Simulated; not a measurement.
Values are calculated unless marked as measured or tabulated.
Species: Si4+. Configuration: [Ne].

Code: a radial shooting solver on a logarithmic mesh with Libxc functionals. Model: Dirac Kohn-Sham, BLYP, spin-unpolarised, spherical densities, finite nucleus; Fermi nuclear charge, rms radius 3.1224 fm.

Energy parts (Ry):
total: -572.43298
kinetic: 574.25024
electron-nucleus: -1326.48671
Hartree: 219.08951
exchange-correlation: -39.28602

Orbitals (lengths in bohr, moments of r in powers of bohr; <r^-3> diverges for s and p1/2; r(90%) holds 90 % of the orbital's charge):
orbital  occ.  eigenvalue (Ry)  <1/r>  r(90%)  <r^-3>  small-component weight
1s1/2       2        -135.4046  13.64   0.199       -                2.46e-03
2s1/2       2        -14.12755  2.597   0.889       -                3.53e-04
2p1/2       2        -10.95402  2.492   0.889       -                3.32e-04
2p3/2       4        -10.90540  2.479   0.892   48.90                3.31e-04

The highest occupied level is 2p3/2 at -148.38 eV. Summed over all electrons, <r^2> = 2.922 bohr^2, which gives a Langevin (diamagnetic) susceptibility term of -2.31 x 10^-6 cm^3/mol.

Cost: the calculation behind this took 0.07 s of wall time on one thread (processor not recorded).
